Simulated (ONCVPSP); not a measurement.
**Pseudopotential generation for caesium (Cs): ONCV, Wu-Cohen, fully relativistic.**

The input file (ONCVPSP 4.0.1):

```
# ATOM AND REFERENCE CONFIGURATION
# atsym  z   nc   nv     iexc    psfile
  Cs 55.00    9    3  -118130      upf
#
#   n    l    f
    1    0    2.00
    2    0    2.00
    2    1    6.00
    3    0    2.00
    3    1    6.00
    3    2   10.00
    4    0    2.00
    4    1    6.00
    4    2   10.00
    5    0    2.00
    5    1    6.00
    6    0    1.00
#
# PSEUDOPOTENTIAL AND OPTIMIZATION
# lmax
    2
#
#   l,   rc,      ep,       ncon, nbas, qcut
    0    2.75    0.00    4    6    5.40
    1    2.00    0.00    3    6    3.50
    2    2.10    0.25    4    8    4.50
#
# LOCAL POTENTIAL
# lloc, lpopt,  rc(5),   dvloc0
    4    5    1.40    1.00
#
# VANDERBILT-KLEINMAN-BYLANDER PROJECTORs
# l, nproj, debl
    0    2    2.70
    1    2    2.90
    2    2    0.30
#
# MODEL CORE CHARGE
# icmod, fcfact, rcfact
    3    3.75    1.35
#
# LOG DERIVATIVE ANALYSIS
# epsh1, epsh2, depsh
   -2.00    5.00    0.02
#
# OUTPUT GRID
# rlmax, drl
    6.00    0.01
#
# TEST CONFIGURATIONS
# ncnf
    4
# nvcnf
#   n    l    f
    3
    5    0    2.00
    5    1    6.00
    6    0    0.00
#
    3
    5    0    2.00
    5    1    6.00
    6    0    0.50
#
    4
    5    0    2.00
    5    1    6.00
    6    0    0.00
    6    1    1.00
#
    3
    5    0    2.00
    5    1    5.00
    6    0    1.00
#
```

Command:

```bash
oncvpspr.x < Cs.dat > Cs.out
```

The program printed (shortened: citation, most of the input echo, consistency checks and plot data are left out):

```
ONCVPSP  (Optimized Norm-Conservinng Vanderbilt PSeudopotential)
relativistic version 4.0.1

test_data: must have ncon+3 <= nbas <= ncon+5, l=   0
 for nproj=2
ERROR: test_data found   1 ERROR; stopping
```

The run stopped because the input breaks a rule of the program on the basis size: nbas must lie between ncon + 3 and ncon + 5.

The run took about 0.01 s on one core of a shared server CPU.
